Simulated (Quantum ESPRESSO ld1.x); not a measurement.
The numbers below are computed, except where a source is named.
Input file for ld1.x (Quantum ESPRESSO 7.5):

```
 &input
    atom='P',
    iswitch=1,
    rel=0,
    lsd=1,
    dft='PZ',
    config='[Ne]',
    latt=1,
    verbosity='high',
    prefix='ld1',
    max_out_wfc=37,
    file_charge='ld1.rho',
 /
```

Command: `OMP_NUM_THREADS=1 ld1.x < ld1.in > ld1.out`

Output (excerpt):

```
     Program LD1 v.7.5 starts

     --------------------------- All-electron run ----------------------------

     atomic number is 15.00
     dft =PZ   lsd =1 sic =0 latt =1  beta=0.20 tr2=1.0E-14
     Exchange-correlation= PZ
                           (   1   1   0   0   0   0   0)
     mesh =1791 r(mesh) = 100.68026 a.u. xmin = -7.00 dx = 0.00800
     1 Ry =  13.60569312 eV

     n l     nl                  e(Ry)          e(Ha)          e(eV)
     1 0     1S 1( 1.00)    -158.169713340     -79.084856670  -2152.0085811
     2 0     2S 1( 1.00)     -18.375113686      -9.187556843   -250.0061579
     2 1     2P 1( 3.00)     -14.899619474      -7.449809737   -202.7196502
     1 0     1S 2( 1.00)    -158.169713340     -79.084856670  -2152.0085811
     2 0     2S 2( 1.00)     -18.375113686      -9.187556843   -250.0061579
     2 1     2P 2( 3.00)     -14.899619474      -7.449809737   -202.7196502

     final scf error:  6.4E-15 reached in  16 iterations

     Etot =    -667.624551 Ry,    -333.812276 Ha,   -9083.494769 eV
     Total magnetization:    0.00 Bohr mag.

     Ekin =     662.178223 Ry,     331.089112 Ha,    9009.393697 eV
     Encl =   -1527.979023 Ry,    -763.989511 Ha,  -20789.213679 eV
     Eh   =     237.989830 Ry,     118.994915 Ha,    3238.016592 eV
     Exc  =     -39.813582 Ry,     -19.906791 Ha,    -541.691378 eV
```

Run on one thread of a shared host, so times are rough (Intel(R) Xeon(R) Processor @ 2.60GHz): 0.55 s of CPU time, 0.57 s wall, 16 iterations on 1791 mesh points.
